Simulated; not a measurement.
Reaction (redistribution): `FBO[SiH2][SiH3]` + `C[Si](O)(F)F` → `CBO[SiH2][SiH3]` + `O[Si](F)(F)F`

Computed with an electronic-structure code on PBE0-D4/def2-TZVP structures; ΔE is electronic, products minus reactants. CCSD(T)/CBS adds triple-zeta CCSD(T) − MP2 to the extrapolated MP2 energy (def2 sets, frozen cores). Functionals use def2-TZVPP. B3LYP here is the variant with VWN-RPA as its local correlation; programs differ in this. Each species was taken in one conformer, which may not be the lowest.

```
         level  ΔE (kJ/mol)
        PBE-D4         26.7
       PBE0-D4         22.9
      B3LYP-D4         22.9
        B2PLYP         20.9
        r2SCAN         21.2
          PBE0         23.7
 HF/def2-TZVPP         16.3
CCSD/CBS(def2)         14.5
```

(1) What does CCSD(T)/CBS give? (An estimate is asked.)

Largest T1 diagnostic among the species: 0.013.

Answers

(1) The program gave: +15.4 kJ/mol. The listed levels differ from it by 11.3, 7.5, 7.5, 5.5, 5.8, 8.3, 0.9, -0.9 kJ/mol.

From PBE to PBE0 (25 % exact exchange), in def2-TZVPP and without D4, ΔE moves by −3.7 kJ/mol.

CCSD(T)/CBS has its own doubt, a few kJ/mol and more with outer-core shells, so smaller differences from it don't rank the levels.

Wall times of runs on species here (6 to 14 atoms): PBE-D4/def2-TZVPP single point (4 runs), 1.4 to 3.7 s each; CCSD(T)/def2-TZVPP single point (4 runs), 21 s to 18 min each. They ran on 2 to 4 threads of AMD EPYC 7B13 or Arm Neoverse V1 (where recorded). Some hosts were shared, so the times are rough. The program was a development build.
